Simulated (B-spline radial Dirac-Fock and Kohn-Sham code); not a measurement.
## Magnetic form factor of the 5d shell of Rn¹⁰⁺

System: the Rn¹⁰⁺ ion, 1s2 2s2 2p6 3s2 3p6 3d10 4s2 4p6 4d10 4f14 5s2 5p6 5d8.

Method: configuration-average Dirac-Fock orbitals. Computed with a radial B-spline solver. ⟨j_K⟩ is the integral of the 5d radial density with the spherical Bessel function j_K(4πsr), s = sin θ/λ.

```
s (Å⁻¹)     ⟨j0⟩     ⟨j2⟩     ⟨j4⟩
      0   1.0000   0.0000   0.0000
   0.05   0.9793   0.0082   0.0000
    0.1   0.9196   0.0317   0.0004
   0.15   0.8271   0.0667   0.0018
    0.2   0.7110   0.1083   0.0052
   0.25   0.5823   0.1507   0.0115
    0.3   0.4517   0.1886   0.0211
   0.35   0.3285   0.2176   0.0339
    0.4   0.2198   0.2353   0.0494
   0.45   0.1300   0.2407   0.0663
    0.5   0.0607   0.2346   0.0834
    0.6  -0.0195   0.1955   0.1123
    0.7  -0.0400   0.1382   0.1281
    0.8  -0.0270   0.0813   0.1279
    0.9  -0.0026   0.0364   0.1145
      1   0.0198   0.0074   0.0929
    1.1   0.0343  -0.0069   0.0685
    1.2   0.0402  -0.0104   0.0456
    1.4   0.0338  -0.0008   0.0125
    1.6   0.0184   0.0122  -0.0018
```

Radial moments of the shell: ⟨r²⟩ = 1.131, ⟨r⁴⟩ = 1.878, ⟨r⁶⟩ = 4.287 in powers of bohr.
